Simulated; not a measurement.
Reaction (redistribution): `C[SiH](O)O[SiH3]` + `C[SiH2]N[SiH2]Cl` → `[SiH3][SiH2]N[SiH2]Cl` + `CO[SiH](C)O`

Isolated molecules relaxed with PBE0-D4/def2-TZVP; ΔE leaves out vibrations. CCSD(T)/CBS is the MP2 limit (def2-TZVPP, def2-QZVPP) plus CCSD(T) − MP2 in def2-TZVPP, frozen cores. DFT in def2-TZVPP. B3LYP here is the variant with VWN-RPA as its local correlation; programs differ in this. Each species was taken in one conformer, which may not be the lowest.

```json
{"level": "r2SCAN-D4", "ΔE (kcal/mol)": "49.1", "difference from CCSD(T)/CBS": "-1.9"}
{"level": "PBE0-D4", "ΔE (kcal/mol)": "46.1", "difference from CCSD(T)/CBS": "-4.9"}
{"level": "ωB97M-V", "ΔE (kcal/mol)": "50.8", "difference from CCSD(T)/CBS": "-0.2"}
{"level": "B2PLYP", "ΔE (kcal/mol)": "51.3", "difference from CCSD(T)/CBS": "0.3"}
{"level": "PBE0", "ΔE (kcal/mol)": "46.4", "difference from CCSD(T)/CBS": "-4.6"}
{"level": "B3LYP", "ΔE (kcal/mol)": "49.6", "difference from CCSD(T)/CBS": "-1.4"}
{"level": "MP2/def2-TZVPP", "ΔE (kcal/mol)": "53.5", "difference from CCSD(T)/CBS": "2.5"}
{"level": "MP2/def2-QZVPP", "ΔE (kcal/mol)": "54.2", "difference from CCSD(T)/CBS": "3.2"}
{"level": "HF/CBS(def2)", "ΔE (kcal/mol)": "55.4", "difference from CCSD(T)/CBS": "4.4"}
{"level": "MP2/CBS(def2)", "ΔE (kcal/mol)": "54.3", "difference from CCSD(T)/CBS": "3.3"}
{"level": "CCSD(T)/CBS", "ΔE (kcal/mol)": "51.0", "difference from CCSD(T)/CBS": "0"}
```

Largest T1 diagnostic among the species: 0.011.

From PBE to PBE0 (25 % exact exchange), in def2-TZVPP and without D4, ΔE moves by +2.5 kcal/mol. In def2-TZVPP, CCSD(T) changes the Hartree–Fock value by −4.6 kcal/mol (the triples alone add −0.8 kcal/mol) and MP2 changes it by −1.3 kcal/mol.

CCSD(T)/CBS has its own doubt, a few kJ/mol and more with outer-core shells, so smaller differences from it don't rank the levels.

Wall times of runs on species here (13 atoms): PBE0-D4/def2-TZVPP single point (4 runs), 2.9 to 13 s each on 2 to 4 threads, plus one NVIDIA H100 GPU for 2 of the runs; B97M-V/def2-TZVPP single point (2 runs), 12 to 14 s each on 4 threads; PBE0-D4/def2-TZVP relaxation (4 runs), 52 to 84 s each on 2 to 4 threads, plus one NVIDIA H100 GPU for 2 of the runs; PBE0-D4/def2-TZVP vibrational analysis (2 runs), 4.1 to 6.3 min each on 4 threads. They ran on AMD EPYC 7R13 or Arm Neoverse V1 (where recorded). Some hosts and some GPUs were shared with other jobs. The program was a development build.
